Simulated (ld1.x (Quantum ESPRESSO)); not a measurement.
**Which change was made? (Po, TM)**

ld1.x (Quantum ESPRESSO) 7.5 input, shortened:

```
&input
   title='Po', zed=84., rel=1, dft='REVPBE', iswitch=3,
   config='[Xe] 4f14 5d10 6s2 6p3'
 /
 &inputp
   pseudotype=2, tm=.true., lloc=1,
   nlcc=.true., new_core_ps=.true., rcore=1.05
 /
3
6S  1  0   2.00   0.00  1.40  1.40  0.0
5D  3  2  10.00   0.00  1.45  1.45  0.0
6P  2  1   3.00   0.00  2.10  2.10  0.0
 &test
   configts(1)='5d10 6s2 6p3'
 /
```

Cutoffs, loose and tight: the cutoffs (Ry, on a coarse ladder) from which the occupation-weighted sum of valence levels, in a spherical-Bessel basis at the reference potential, stays within 10 and 1 mRy of its value at 400 Ry. They do not see the model core or the augmentation charge, which bear on the density cutoff. Test errors are all-electron minus pseudo excitation energies from the reference, over the configurations 5d10 6s2 6p4; 5d10 6s2 6p2; 5d10 6s2 6p1; 5d10 6s0 6p6; 5d9 6s2 6p5; 5d10 6s2 6p3.5; 5d9 6s2 6p4; variants that change the core or the reference have their own tests.

The base gives: outcome: generated; cutoff, loose: 90 Ry; cutoff, tight: 180 Ry; bound ghosts: none; largest test error (meV): -339.

**Question.** After one change the result is: outcome: generated; cutoff, loose: 90 Ry; cutoff, tight: 180 Ry; bound ghosts: none; largest test error (meV): -228. Which change was it?
A. local potential all-electron potential smoothed inside 2.10 bohr (lloc = -1)
B. type ultrasoft; waves now 6s (bound): rcut 1.20, rcutus 1.40 bohr; 6s channel at -0.65 Ry: rcut 1.20, rcutus 1.40 bohr; 6p (bound): rcut 1.85, rcutus 2.10 bohr; 6p channel at 3.15 Ry: rcut 1.85, rcutus 2.10 bohr; 5d (bound): rcut 1.25, rcutus 1.45 bohr; 5d channel at -1.85 Ry: rcut 1.25, rcutus 1.45 bohr; local potential all-electron potential smoothed inside 1.05 bohr (lloc = -1); augmentation PSQ, radius 1.15 bohr
C. wave 6p (bound): rc 2.10 bohr becomes 6p (bound): rc 3.02 bohr

**Answer.** C. The others give: type ultrasoft; waves now 6s (bound): rcut 1.20, rcutus 1.40 bohr; 6s channel at -0.65 Ry: rcut 1.20, rcutus 1.40 bohr; 6p (bound): rcut 1.85, rcutus 2.10 bohr; 6p channel at 3.15 Ry: rcut 1.85, rcutus 2.10 bohr; 5d (bound): rcut 1.25, rcutus 1.45 bohr; 5d channel at -1.85 Ry: rcut 1.25, rcutus 1.45 bohr; local potential all-electron potential smoothed inside 1.05 bohr (lloc = -1); augmentation PSQ, radius 1.15 bohr → outcome: failed: chargeps: negative rho | local potential all-electron potential smoothed inside 2.10 bohr (lloc = -1) → outcome: generated; cutoff, loose: 90 Ry; cutoff, tight: 180 Ry; bound ghosts: none; largest test error (meV): -116.

Cost: 4 timed runs behind this (1 unconverged or failed) lasted 0.48 to 1.6 s of wall time each, on one thread (processor not recorded).
